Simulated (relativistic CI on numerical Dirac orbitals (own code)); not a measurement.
## Forbidden transitions in Rg LIX

Method of calculation: Dirac-Coulomb-Breit CI, KLI orbitals optimised for each configuration, model QED (radiative potential, 1s self-energy scaled to tabulated hydrogen-like ionisation energies up to Z = 110 and extrapolated), unscaled Slater integrals (own radial code, finite nucleus).

Configuration list (outside the closed core [Ar] 3d10): 4s2 4p6 4d10 4f7, 4s2 4p6 4d9 4f8, 4s2 4p6 4d10 4f6 5s, 4s2 4p5 4d10 4f8, 4s2 4p6 4d10 4f5 5s2, 4s2 4p6 4d10 4f6 5p, 4s 4p6 4d10 4f8, 4s2 4p6 4d10 4f6 6s, 4p6 4d10 4f9, 4p6 4d10 4f7 5s2. Levels of other configurations are missing.

```tsv
λ vac (nm)	Lower	Upper	Type	A (s⁻¹)	log gf
23.925	4s2 4p6 4d10 4f7 4D°_7/2 [1]	4s2 4p6 4d10 4f7 4D°_5/2 [13]	M1	3.31e+04	-5.77
26.641	4s2 4p6 4d10 4f7 6P°_7/2 [2]	4s2 4p6 4d10 4f7 6D°_7/2 [26]	M1	2.65e+04	-5.65
26.801	4s2 4p6 4d10 4f7 4D°_7/2 [1]	4s2 4p6 4d10 4f7 2G°_9/2 [9]	M1	4.22e+04	-5.34
27.795	4s2 4p6 4d10 4f7 6P°_7/2 [2]	4s2 4p6 4d10 4f7 6P°_5/2 [23]	M1	6.26e+05	-4.36
28.393	4s2 4p6 4d10 4f7 4D°_7/2 [1]	4s2 4p6 4d10 4f7 2F°_7/2 [7]	M1	3.27e+04	-5.50
28.751	4s2 4p6 4d10 4f7 4H°_9/2 [3]	4s2 4p6 4d10 4f7 4K°_11/2 [33]	M1	2.16e+05	-4.49
29.545	4s2 4p6 4d10 4f7 6P°_7/2 [2]	4s2 4p6 4d10 4f7 6D°_9/2 [21]	M1	3.53e+05	-4.34
30.469	4s2 4p6 4d10 4f7 4F°_5/2 [4]	4s2 4p6 4d10 4f7 6D°_3/2 [30]	M1	1.21e+06	-4.17
31.857	4s2 4p6 4d10 4f7 4H°_9/2 [3]	4s2 4p6 4d10 4f7 6D°_7/2 [26]	M1	1.85e+05	-4.65
32.007	4s2 4p6 4d10 4f7 4K°_17/2 [5]	4s2 4p6 4d10 4f7 2M°_19/2 [29]	M1	2.64e+05	-4.09
32.078	4s2 4p6 4d10 4f7 4F°_5/2 [4]	4s2 4p6 4d10 4f7 6D°_7/2 [26]	M1	5.77e+04	-5.15
32.216	4s2 4p6 4d10 4f7 4D°_7/2 [1]	4s2 4p6 4d10 4f7 4F°_5/2 [4]	M1	9.01e+05	-4.08
32.433	4s2 4p6 4d10 4f7 2H°_11/2 [6]	4s2 4p6 4d10 4f7 4G°_9/2 [34]	M1	2.94e+05	-4.33
32.442	4s2 4p6 4d10 4f7 4D°_7/2 [1]	4s2 4p6 4d10 4f7 4H°_9/2 [3]	M1	4.72e+05	-4.13
32.588	4s2 4p6 4d10 4f7 2H°_11/2 [6]	4s2 4p6 4d10 4f7 4K°_11/2 [33]	M1	5.61e+05	-3.97
33.243	4s2 4p6 4d10 4f7 4H°_9/2 [3]	4s2 4p6 4d10 4f7 6I°_11/2 [24]	M1	4.45e+05	-4.05
33.272	4s2 4p6 4d10 4f7 2I°_13/2 [8]	4s2 4p6 4d10 4f7 4K°_11/2 [33]	M1	5.92e+04	-4.93
33.621	4s2 4p6 4d10 4f7 4K°_17/2 [5]	4s2 4p6 4d10 4f7 6I°_15/2 [25]	M1	2.99e+05	-4.09
33.766	4s2 4p6 4d10 4f7 4F°_5/2 [4]	4s2 4p6 4d10 4f7 6P°_5/2 [23]	M1	7.31e+05	-4.13
33.807	4s2 4p6 4d10 4f7 2I°_13/2 [8]	4s2 4p6 4d10 4f7 4H°_13/2 [31]	M1	4.82e+05	-3.94
34.797	4s2 4p6 4d10 4f7 6P°_7/2 [2]	4s2 4p6 4d10 4f7 8S°_7/2 [19]	M1	1.40e+06	-3.69
35.161	4s2 4p6 4d10 4f7 2G°_9/2 [9]	4s2 4p6 4d10 4f7 4G°_9/2 [34]	M1	1.62e+05	-4.52
35.465	4s2 4p6 4d10 4f7 4S°_3/2 [10]	4s2 4p6 4d10 4f7 6D°_1/2 [32]	M1	8.08e+05	-4.52
36.102	4s2 4p6 4d10 4f7 4H°_9/2 [3]	4s2 4p6 4d10 4f7 6D°_9/2 [21]	M1	4.26e+05	-4.08
36.337	4s2 4p6 4d10 4f7 2H°_11/2 [6]	4s2 4p6 4d10 4f7 6I°_13/2 [27]	M1	2.83e+05	-4.11
36.467	4s2 4p6 4d10 4f7 4K°_17/2 [5]	4s2 4p6 4d10 4f7 6I°_17/2 [22]	M1	6.32e+05	-3.64
37.044	4s2 4p6 4d10 4f7 2F°_7/2 [7]	4s2 4p6 4d10 4f7 6D°_7/2 [26]	M1	5.09e+05	-4.08
37.190	4s2 4p6 4d10 4f7 2I°_13/2 [8]	4s2 4p6 4d10 4f7 6I°_13/2 [27]	M1	6.40e+04	-4.73
37.557	4s2 4p6 4d10 4f7 4I°_15/2 [11]	4s2 4p6 4d10 4f7 4H°_13/2 [31]	M1	7.83e+04	-4.63
37.669	4s2 4p6 4d10 4f7 4S°_3/2 [10]	4s2 4p6 4d10 4f7 6D°_3/2 [30]	M1	9.03e+04	-5.11
37.879	4s2 4p6 4d10 4f7 2I°_13/2 [8]	4s2 4p6 4d10 4f7 6I°_15/2 [25]	M1	1.77e+05	-4.22
39.314	4s2 4p6 4d10 4f7 2F°_7/2 [7]	4s2 4p6 4d10 4f7 6P°_5/2 [23]	M1	1.17e+05	-4.79
39.439	4s2 4p6 4d10 4f7 2I°_13/2 [8]	4s2 4p6 4d10 4f7 6I°_11/2 [24]	M1	1.37e+05	-4.42
40.156	4s2 4p6 4d10 4f7 2G°_9/2 [9]	4s2 4p6 4d10 4f7 6D°_7/2 [26]	M1	7.06e+04	-4.86
40.522	4s2 4p6 4d10 4f7 4D°_7/2 [1]	4s2 4p6 4d10 4f7 6P°_7/2 [2]	M1	6.87e+05	-3.87
40.744	4s2 4p6 4d10 4f7 4H°_11/2 [12]	4s2 4p6 4d10 4f7 4K°_11/2 [33]	M1	2.60e+04	-5.11
41.550	4s2 4p6 4d10 4f7 4H°_11/2 [12]	4s2 4p6 4d10 4f7 4H°_13/2 [31]	M1	2.45e+04	-5.05
41.779	4s2 4p6 4d10 4f7 4I°_15/2 [11]	4s2 4p6 4d10 4f7 6I°_13/2 [27]	M1	1.19e+05	-4.36
42.364	4s2 4p6 4d10 4f7 2H°_11/2 [6]	4s2 4p6 4d10 4f7 6D°_9/2 [21]	M1	9.79e+04	-4.58
42.383	4s2 4p6 4d10 4f7 2G°_9/2 [9]	4s2 4p6 4d10 4f7 6I°_11/2 [24]	M1	6.98e+04	-4.65
42.651	4s2 4p6 4d10 4f7 4I°_15/2 [11]	4s2 4p6 4d10 4f7 6I°_15/2 [25]	M1	2.50e+04	-4.96
42.910	4s2 4p6 4d10 4f7 2F°_7/2 [7]	4s2 4p6 4d10 4f7 6D°_9/2 [21]	M1	8.50e+04	-4.63
44.265	4s2 4p6 4d10 4f7 4H°_9/2 [3]	4s2 4p6 4d10 4f7 8S°_7/2 [19]	M1	5.29e+04	-4.91
47.338	4s2 4p6 4d10 4f7 4I°_15/2 [11]	4s2 4p6 4d10 4f7 6I°_17/2 [22]	M1	2.58e+04	-4.81
94.861	4s2 4p6 4d10 4f7 6P°_7/2 [2]	4s2 4p6 4d10 4f7 2F°_7/2 [7]	M1	1.56e+04	-4.77
```

Terms are leading LS components. Brackets give the number of a level in order of energy, since labels repeat. The list gives strong lines, with weight on those to low levels, among the lowest 400 of 8893 levels, so that lines to higher ones, which can be the strongest, are missing. Levels whose partners in the same complex of configurations lie outside the list can be far off, and so can their lines. Rates are taken at the computed energies, electric ones in the length gauge.

At this charge energies of transitions that change n are usually good to better than 1 %, and those within a shell (Δn = 0) to a few per cent.

LS names give the leading component of a level, which can be under half, so a name can repeat, a term be missing and a line seem to break the LS rules.

Timing: the run behind this needed 13 s of wall time on one thread (processor not recorded).
